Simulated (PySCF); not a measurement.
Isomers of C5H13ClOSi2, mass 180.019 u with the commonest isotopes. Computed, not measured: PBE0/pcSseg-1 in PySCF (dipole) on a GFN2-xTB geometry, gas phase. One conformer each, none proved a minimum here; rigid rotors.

Question: Order these by radius of gyration √(Σ m r²/M), largest first.
A. `[SiH3:1][O:2][Si@H:3]([Cl:4])[CH2:5][CH:6]1[CH2:7][CH2:8][CH2:9]1` with Si1–O2–Si3–Cl4 75°, O2–Si3–C5–C6 48°, Si3–C5–C6–C7 74°, C5–C6–C7–C8 133°, C6–C7–C8–C9 -13°, C7–C8–C9–C6 13°, C5–C6–C9–C8 -134°
B. `[CH2:1]=[C:2]([Cl:3])[SiH2:4][O:5][CH2:6][SiH:7]([CH3:8])[CH3:9]` with C1–C2–Si4–O5 0°, C2–Si4–O5–C6 180°, Si4–O5–C6–Si7 180°, O5–C6–Si7–C8 60°
C. `[SiH3:1][CH2:2][C@@H:3]1[CH2:4][C@:5]1([Cl:6])[CH2:7][O:8][SiH3:9]` with Si1–C2–C3–C4 -82°, C4–C5–C7–O8 -137°, C5–C7–O8–Si9 -50°
D. `[CH2:1]=[C:2]([Cl:3])[SiH2:4][O:5][SiH2:6][CH:7]([CH3:8])[CH3:9]` with C1–C2–Si4–O5 -138°, C2–Si4–O5–Si6 27°, Si4–O5–Si6–C7 46°, O5–Si6–C7–C8 58°
E. `[CH3:1][C@H:2]([Cl:3])/[C:4](=[CH:5]/[O:6][SiH3:7])[CH2:8][SiH3:9]` with C1–C2–C4–C5 -129°, C4–C5–O6–Si7 -173°, C2–C4–C8–Si9 151°

Answer: B (2.825 Å), E (2.609 Å), C (2.516 Å), A (2.445 Å), D (2.380 Å).

Question: Order these by dipole moment, largest first.
A. `[CH3:1][CH2:2][O:3][CH2:4]/[CH:5]=[C:6](/[Cl:7])[SiH2:8][SiH3:9]` with C1–C2–O3–C4 178°, C2–O3–C4–C5 170°, O3–C4–C5–C6 -24°, C5–C6–Si8–Si9 84°
B. `[SiH3:1][CH2:2][C@@H:3]1[CH2:4][C@:5]1([Cl:6])[CH2:7][O:8][SiH3:9]` with Si1–C2–C3–C4 -82°, C4–C5–C7–O8 -137°, C5–C7–O8–Si9 -50°
C. `[SiH3:1][O:2][Si@H:3]([Cl:4])[CH2:5][CH:6]1[CH2:7][CH2:8][CH2:9]1` with Si1–O2–Si3–Cl4 75°, O2–Si3–C5–C6 48°, Si3–C5–C6–C7 74°, C5–C6–C7–C8 133°, C6–C7–C8–C9 -13°, C7–C8–C9–C6 13°, C5–C6–C9–C8 -134°
D. `[CH2:1]=[C:2]([Cl:3])[SiH2:4][O:5][CH2:6][SiH:7]([CH3:8])[CH3:9]` with C1–C2–Si4–O5 0°, C2–Si4–O5–C6 180°, Si4–O5–C6–Si7 180°, O5–C6–Si7–C8 60°
E. `[CH3:1][C@H:2]([Cl:3])/[C:4](=[CH:5]/[O:6][SiH3:7])[CH2:8][SiH3:9]` with C1–C2–C4–C5 -129°, C4–C5–O6–Si7 -173°, C2–C4–C8–Si9 151°

Answer: A (4.12 D), E (3.32 D), D (2.25 D), C (1.86 D), B (1.43 D).

Question: Order these by rotational constant B, smallest first.
A. `[SiH3:1][O:2][Si@H:3]([Cl:4])[CH2:5][CH:6]1[CH2:7][CH2:8][CH2:9]1` with Si1–O2–Si3–Cl4 75°, O2–Si3–C5–C6 48°, Si3–C5–C6–C7 74°, C5–C6–C7–C8 133°, C6–C7–C8–C9 -13°, C7–C8–C9–C6 13°, C5–C6–C9–C8 -134°
B. `[CH2:1]=[C:2]([Cl:3])[SiH2:4][O:5][SiH2:6][CH:7]([CH3:8])[CH3:9]` with C1–C2–Si4–O5 -138°, C2–Si4–O5–Si6 27°, Si4–O5–Si6–C7 46°, O5–Si6–C7–C8 58°
C. `[CH2:1]=[C:2]([Cl:3])[SiH2:4][O:5][CH2:6][SiH:7]([CH3:8])[CH3:9]` with C1–C2–Si4–O5 0°, C2–Si4–O5–C6 180°, Si4–O5–C6–Si7 180°, O5–C6–Si7–C8 60°
D. `[SiH3:1][CH2:2][C@@H:3]1[CH2:4][C@:5]1([Cl:6])[CH2:7][O:8][SiH3:9]` with Si1–C2–C3–C4 -82°, C4–C5–C7–O8 -137°, C5–C7–O8–Si9 -50°
E. `[CH3:1][C@H:2]([Cl:3])/[C:4](=[CH:5]/[O:6][SiH3:7])[CH2:8][SiH3:9]` with C1–C2–C4–C5 -129°, C4–C5–O6–Si7 -173°, C2–C4–C8–Si9 151°

Answer: C (398.1 MHz), E (524.7 MHz), D (592.2 MHz), B (618.0 MHz), A (673.6 MHz).

| SMILES | point group | Ia (u·Å²) | Ib (u·Å²) | Ic (u·Å²) | κ | μa (D) | μb (D) | μc (D) |
| --- | --- | --- | --- | --- | --- | --- | --- | --- |
| [SiH3]O[Si@H](Cl)CC1CCC1 | C1 | 440.87 | 750.30 | 960.33 | -0.52 | 1.07 | 1.39 | 0.63 |
| [SiH3]C[C@@H]1C[C@]1(Cl)CO[SiH3] | C1 | 373.02 | 853.36 | 1052.46 | -0.74 | 1.18 | 0.34 | 0.74 |
| C[C@H](Cl)/C(=C/O[SiH3])C[SiH3] | C1 | 363.54 | 963.09 | 1124.57 | -0.84 | 1.63 | 2.33 | 1.70 |
| CCOC/C=C(/Cl)[SiH2][SiH3] | C1 | 386.45 | 763.10 | 1032.86 | -0.58 | 3.21 | 2.57 | 0.15 |
| C=C(Cl)[SiH2]OC[SiH](C)C | Cs | 252.69 | 1269.34 | 1350.97 | -0.97 | 2.24 | 0.13 | 0.01 |
| C=C(Cl)[SiH2]O[SiH2]C(C)C | C1 | 375.05 | 817.82 | 846.70 | -0.94 | 0.32 | 0.53 | 1.67 |

Timing: 6 timed runs behind this (PBE0/pcSseg-1 NMR shielding; inputs of 22 atoms) took 64 s to 2.3 min of wall time each (median 1.9 min), on one thread of various Arm Neoverse and Intel Xeon processors. The hosts were shared with other jobs.
